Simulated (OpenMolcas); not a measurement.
# Pa4+: moving or changing the point charges

Pa4+ among 8 point charges of -2 e arranged as a hexagonal bipyramid (D6h), 2.53 Å from the ion, with the axial distance 2.985 Å.

```yaml
Program: OpenMolcas 26.06
Method: "SS-CASPT2, IPEA 0.25 Eh, imaginary shift 0.1 Eh (closed shells correlated: 6s 6p)"
Basis: ANO-RCC-VDZP [8s7p5d3f1g]
Scalar_Hamiltonian: DKH2, point nucleus
Active_space: 1 electron in 7 orbitals (5f)
State_averaging: 2S+1 = 2 odd, 7 roots
Spin-orbit_coupling: RASSI with atomic mean-field integrals over the reference wave functions
```

Runs around this geometry, states. Energies in cm-1 above the lowest state or level, χT in cm3 K/mol.

| R (Å) | q (e) | Ground state | First state of that spin | First gap with spin-orbit (degeneracies) | Width of lowest J | χT at 300 K |
| --- | --- | --- | --- | --- | --- | --- |
| 2.53 | -1 | 2S+1 = 2 | 18 | 380 (2, 2) | 2575 | 0.700 |
| 2.53 | -2 | 2S+1 = 2 | 50 | 750 (2, 2) | 4461 | 0.620 |
| 2.81 | -2 | 2S+1 = 2 | 59 | 730 (2, 2) | 3698 | 0.625 |
| 2.91 | -2 | 2S+1 = 2 | 31 | 700 (2, 2) | 3409 | 0.631 |

Taking the width of the lowest J multiplet as R^-n, n = -ln(3409 / 4461) / ln(2.91 / 2.53) = 1.9 between the shortest and longest distance.

Scaling the charges by -1 / -2 = 0.50 scales the width of the lowest J multiplet by 2575 / 4461 = 0.58; with fixed orbitals a first-order splitting would follow the charge.

This is an electrostatic model: the charges have no orbitals. An unlabelled pair can be two single states that coincide in this model. No measured value stands beside these numbers.

A state without a sure symmetry label is named by its multiplicity alone.

Time and hardware: 4 timed runs behind this took 1 to 2.3 s of wall time each, on one thread of Intel Xeon Platinum 8259CL (Skylake/Cascade Lake), where recorded. Launch command of the longest: `OMP_NUM_THREADS=1 MOLCAS_MEM=2252 MOLCAS_PROJECT=a pymolcas a.inp > a.log`. Some hosts were shared with other jobs, which can slow a run.
